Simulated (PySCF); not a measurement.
Fill in the blanks.

Species: cis-Mo(C2H4)2(CO)4, C₈H₈MoO₄ (singlet state).
Structure used (PBE0-D3(BJ)/def2-SVP), in Å, numbered top down from 1:
```
atom  x, y, z in Å
Mo1   -0.438    0.001   -0.425
C2    -0.276   -0.664    1.887
C3    -0.522    0.693    1.897
H4    -1.086   -1.374    2.071
H5     0.738   -1.046    2.033
H6     0.293    1.404    2.051
H7    -1.528    1.080    2.076
C8    -0.422    0.019   -2.408
O9    -0.423    0.029   -3.558
C10    1.876    0.661   -0.261
C11    1.882   -0.694   -0.514
H12    2.060    1.375   -1.068
H13    2.024    1.039    0.754
H14    2.038   -1.411    0.296
H15    2.059   -1.074   -1.523
C16   -2.421   -0.011   -0.409
O17   -3.571   -0.019   -0.410
C18   -0.570    2.033   -0.539
O19   -0.682    3.167   -0.641
C20   -0.557   -2.030   -0.562
O21   -0.663   -3.163   -0.677
```

```tsv
property	level	value
point group	PBE0-D3(BJ)/def2-SVP	C2
rotational constants A, B, C	PBE0-D3(BJ)/def2-SVP	0.697, 0.621, 0.616 GHz
dipole moment	B3LYP/def2-SVPD	?
HOMO energy	B3LYP/def2-SVPD	-6.06 eV
LUMO energy	B3LYP/def2-SVPD	?
lowest singlet excitation	TDDFT B3LYP/def2-SVPD	3.19 eV (388 nm, f = 0.001)
strongest line among the 10 lowest singlet transitions	TDDFT B3LYP/def2-SVPD	S5 at 4.07 eV (305 nm, f = 0.013)
lowest triplet excitation (Tamm–Dancoff)	TDA B3LYP/def2-SVPD	?
static isotropic polarisability	B3LYP/def2-SVPD	?
13C chemical shifts (computed TMS as zero) by class	GIAO B3LYP/pcSseg-1 (def2-TZVP on Mo)	231.6 (C18/C20), 226.8 (C8/C16), 77.3 (C2/C3/C10/C11) ppm
1H chemical shifts (computed TMS as zero) by class	GIAO B3LYP/pcSseg-1 (def2-TZVP on Mo)	?
```

Gas-phase values; electronic properties from PySCF, density fitting. Isolated species at its PBE0-D3(BJ)/def2-SVP geometry, gas phase. Atoms past krypton carry effective core potentials; spin–orbit coupling is left out. Atoms bound to Mo lack the heavy atom's spin–orbit term in their shielding, so their NMR values are less reliable. NMR classes are plain means over equivalent atoms (diastereotopic ones count apart unless rotation or inversion swaps them), as if these changed places fast; in this geometry the members of some classes differ.

**Question.** What is the dipole moment?

**Answer.** 3.98 D.

**Question.** Give the 1H chemical shifts (computed TMS as zero) by class.

**Answer.** 2.84 (H4/H5/H6/H7/H12/H13/H14/H15) ppm.

**Question.** The LUMO energy?

**Answer.** -1.70 eV.

**Question.** The lowest triplet excitation (Tamm–Dancoff)?

**Answer.** 3.06 eV.

**Question.** What is the static isotropic polarisability?

**Answer.** 157.8 au.

1 of the 10 computed singlets lies in the visible range (750 to 380 nm, 1.65 to 3.26 eV), with an oscillator strength of 0.001. The polarisability is 23.38 Å³ as a volume (1 au = 0.148185 Å³). The largest Löwdin shares of the HOMO are 0.55 on Mo1, 0.10 on C16 and 0.10 on C8. With B = h/(8π²I), that is 505.379 GHz u Å² over I, the principal moments of inertia are 725.5, 813.2 and 820.8 u Å² (most abundant isotopes). In wavenumbers S1 is 25800 cm⁻¹ (1 eV = 8065.54 cm⁻¹).

Wall time of the runs with 21 atoms in the input: B3LYP/pcSseg-1 Mo:def2-TZVP NMR shielding, 30 s; TDDFT B3LYP/def2-SVPD, 65 s; PBE0-D3(BJ)/def2-SVP geometry optimisation, 3 min. They ran on 2 threads of AMD EPYC 9R45. The times give a sense of scale, and aren't a controlled comparison. The hosts were shared with other jobs, which can slow a run.
